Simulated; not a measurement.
Born–Oppenheimer molecular dynamics of C3H7ClSi (12 atoms, charge 0, multiplicity 1). It starts from a relaxed structure.

Level of theory: RKS r2SCAN/6-31G.

```
ensemble             : NVT, Nosé–Hoover chain
time step            : 0.25 fs
steps asked          : 250
set temperature      : 500 K
thermostat           : time constant 50 fs, chain length 3
temperature schedule : 62 steps to 500 K, then 188 steps to 125 K
seed                 : 727407
```

First frame:

```xyz
12
Properties=species:S:1:pos:R:3
C -1.442 -0.585 0.428
C -0.222 0.316 0.386
Si 1.605 -0.310 0.241
C 0.431 0.592 -0.963
Cl 0.696 2.376 -1.438
H -1.647 -0.914 1.453
H -1.302 -1.482 -0.188
H -2.329 -0.053 0.053
H -0.291 1.199 1.024
H 2.676 0.495 0.891
H 1.880 -1.755 -0.029
H 0.023 0.066 -1.825
```

Task: What does the run give?

Result: All steps were run.

```json
{
  "steps done": "250",
  "time covered": "62.5 fs",
  "mean temperature over the second half": "286 K",
  "spread of the potential energy over the second half": "7.4 meV per atom",
  "mean potential energy of the second half above the start": "32.9 meV per atom"
}
```

The conserved energy stayed within 0.039 meV per atom of its start (net change 0.012 meV per atom), so the integration is sound. The schedule's set-point averaged 250 K over the second half and the system 286 K. A run of 0.062 ps of so small a system gives no equilibrium averages. Limits of this set-up: no polarisation functions.

Task: What happens to the structure?

Result: The same pairs are bonded in the first frame and the last. Pairs count as bonded within 1.25 times the sum of covalent radii (0.12 Å more for H–H). Another seed would give other details.

Task: How do temperature and energy run in time?

Result: 
```tsv
time (fs)	T (K)	potential energy less start (eV)	conserved less start (meV/atom)
0	500	0.000	0.00
3	369	0.170	0.03
6	258	0.313	0.02
9	206	0.383	0.03
12	264	0.311	0.02
15	272	0.305	0.02
18	253	0.336	0.02
21	256	0.338	0.01
24	226	0.385	0.03
27	253	0.358	0.02
30	294	0.315	0.03
33	351	0.256	0.01
36	253	0.397	0.02
39	149	0.540	0.03
42	143	0.555	0.03
45	281	0.388	0.02
48	331	0.340	0.02
51	310	0.383	0.02
54	261	0.459	0.04
57	370	0.329	0.01
60	378	0.328	0.03
```

The run took 24 min on 2 threads of Arm Neoverse N1 (shared host), peak memory 0.15 GiB.
